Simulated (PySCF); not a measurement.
An unknown is described by computed data only.

Elements present: C, F and H. Monoisotopic mass: 122.0343 u.

* 13C NMR: chemical shifts (computed TMS as zero) by class: 119.4 (1 C), 95.1 (1 C), 73.9 (1 C), 14.5 (1 C), 14.2 (1 C) ppm [GIAO PBE0/pcSseg-1]
* UV, strongest line: among the 10 lowest singlet transitions: S10 at 9.56 eV (130 nm, f = 0.605) [TDDFT CAM-B3LYP/def2-SVPD]
* Dipole: 3.71 D [CAM-B3LYP/def2-SVPD]
* NMR, other nuclei: isotropic shieldings of nuclei other than C and H, by class: 240 (3 F) ppm [GIAO PBE0/pcSseg-1]
* UV, first state: lowest singlet excitation: 6.33 eV (196 nm, f = 0.000) [TDDFT CAM-B3LYP/def2-SVPD]
* Polarisability: 63.2 au [CAM-B3LYP/def2-SVPD]
* Rotational structure: rotational constants A, B, C: 4.589, 0.873, 0.850 GHz [PBE0-D3(BJ)/def2-SVP]
* Triplet: lowest triplet excitation (Tamm–Dancoff): 5.21 eV [TDA CAM-B3LYP/def2-SVPD]
* Couplings: largest of the computed one-bond spin–spin couplings (means over like bonds): 19F–13C -322.9 (×3), 13C–13C +206.6, 13C–13C +143.6, 13C–1H +137.0 (×2), 13C–1H +136.6 (×3), 13C–13C +72.8, 13C–13C +36.1 Hz [B3LYP/pcJ-1, spin–dipole term left out for some pairs]
* Valence photoelectron: vertical ionisation energy: 10.86 eV [ΔSCF CAM-B3LYP/def2-SVPD]

The electronic properties come from PySCF, for the isolated species, density fitting. Levels stand in brackets. Geometry: PBE0-D3(BJ)/def2-SVP; no solvent, vibrations or thermal averaging. NMR values are class means; diastereotopic atoms form classes of their own.

Question: Which formula fits the mass and the elements?

Answer: C5H5F3 (calculated 122.0343). No other formula that holds each of these elements comes within 0.0003 u with a fitting electron parity and a possible valence count.

Question: Give a SMILES that accounts for the data.

Answer: Numbering: `[CH3:1][CH2:2][C:3]#[C:4][C:5]([F:6])([F:7])[F:8]`. Its formula, C5H5F3, gives 2 degrees of unsaturation: 0 rings and 2 π bonds in the structure found. 5 carbons fall into 5 classes; from least to most shielded: CF3 carbon [C5] (119.4 ppm), alkyne carbon [C3] (95.1 ppm), alkyne carbon [C4] (73.9 ppm), methyl carbon [C1] (14.5 ppm), propargylic carbon [C2] (14.2 ppm). The other shieldings belong to: 240 ppm, fluorine of a CF3 group [F6/F7/F8]. The couplings run between: -322.9 Hz, fluorine of a CF3 group [F6] and CF3 carbon [C5] (with 2 like pairs); +206.6 Hz, alkyne carbon [C3] and alkyne carbon [C4]; +143.6 Hz, alkyne carbon [C4] and CF3 carbon [C5]; +137.0 Hz, propargylic carbon [C2] and its hydrogen (with 1 like pair); +136.6 Hz, methyl carbon [C1] and its hydrogen (with 2 like pairs); +72.8 Hz, propargylic carbon [C2] and alkyne carbon [C3]; +36.1 Hz, methyl carbon [C1] and propargylic carbon [C2]. The first electron is taken from the HOMO, whose largest Löwdin shares are 0.39 on an alkyne carbon, 0.34 on an alkyne carbon and 0.09 on the propargylic carbon. The optimised geometry has point group C1 and is an asymmetric top. Structure: `CCC#CC(F)(F)F`. Computed isomers that give other values at the same levels: `CC#CCC(F)(F)F` (13C chemical shifts (computed TMS as zero) by class: 129.6 (1 C), 86.8 (1 C), 73.9 (1 C), 28.3 (1 C), 4.6 (1 C) ppm); `FC(F)(F)[C@]12C[C@H]1C2` (lowest singlet excitation: 7.71 eV (161 nm, f = 0.015)); `FC(F)=C(F)C1CC1` (13C chemical shifts (computed TMS as zero) by class: 162.5 (1 C), 134.3 (1 C), 8.7 (1 C), 5.3 (2 C) ppm). The assignments are read from this structure; whether some other isomer fits the data as well wasn't checked.

Wall times with 13 atoms in the input: PBE0/pcSseg-1 NMR shielding (3 runs), 16 to 21 s each; PBE0-D3(BJ)/def2-SVP geometry optimisation, 55 s; B3LYP/pcJ-1 indirect spin-spin coupling, 71 s; TDDFT CAM-B3LYP/def2-SVPD (2 runs), 90 to 96 s each. They ran on one thread of Arm Neoverse V2 (where recorded). This isn't a like-for-like benchmark. Some hosts were shared with other jobs, which can slow a run.
